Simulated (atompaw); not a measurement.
A failed generation for plutonium (Pu)

Input:

```
Pu 94
GGA-PBESOL scalarrelativistic loggrid 2001 logderivrange -6 5 276
7 7 6 5 0 0
7 1 0
6 2 0
5 3 6
0 0 0
c
c
c
c
c
v
v
c
c
c
c
v
v
c
c
c
v
c
v
3
3.00 2.70 2.20 1.80
n
n
y
0.04
n
y
0.55
n
bloechl besselshape
bessel
PWSCFOUT
UPFDX 0.0125d0 UPFXMIN -7.d0 UPFZMESH 94.d0
END
```

```bash
atompaw < Pu.input > Pu.log
```

End of the output:

```
  2    7    6    0   -0.2854551E+00 -0.1336867E+01  0.2000000E+01
  3    6    4    1   -0.1647397E+01  0.1098646E+01  0.6000000E+01
  4    7    5    1   -0.6868555E-01  0.3715117E+00  0.0000000E+00
  5    6    3    2   -0.9849694E-01 -0.1316753E+00  0.0000000E+00
  6  999    4    2    0.4000000E-01  0.1437710E+02  0.0000000E+00
  7    5    1    3   -0.1468179E+00  0.9966154E+01  0.6000000E+01
  8  999    2    3    0.5500000E+00  0.1428467E+02  0.0000000E+00

 Eigenvalues of overlap operator (in the basis of projectors):
    1       -2.07166726E-02
    2        3.04988505E-01
    3        8.05784019E-01
    4        1.97141923E+00
    5        2.52640899E+00
    6        2.61145776E+00
    7        9.88762932E+00
    8        1.88387446E+01

The overlap operator has at least one negative eigenvalue!
It might be not positive definite...
Program is stopping.
This probably means that your projectors are too similar
or that your PAW basis is incomplete.
Advice: try to change your input parameters (f.i. : reference energies).
```

Q: Why did it fail, and what change makes it run?

A: The run stopped because the overlap operator built from these waves and projectors is not positive definite. A run that differs only in the following succeeds: wave 6d channel at 0.04 Ry becomes 6d channel at 1.3 Ry. Other answers can fit too; this one was computed.

Of two timed runs behind this (1 unconverged or failed), the shorter lasted 20 s of wall time and the longer 22 s, on one thread (processor not recorded).
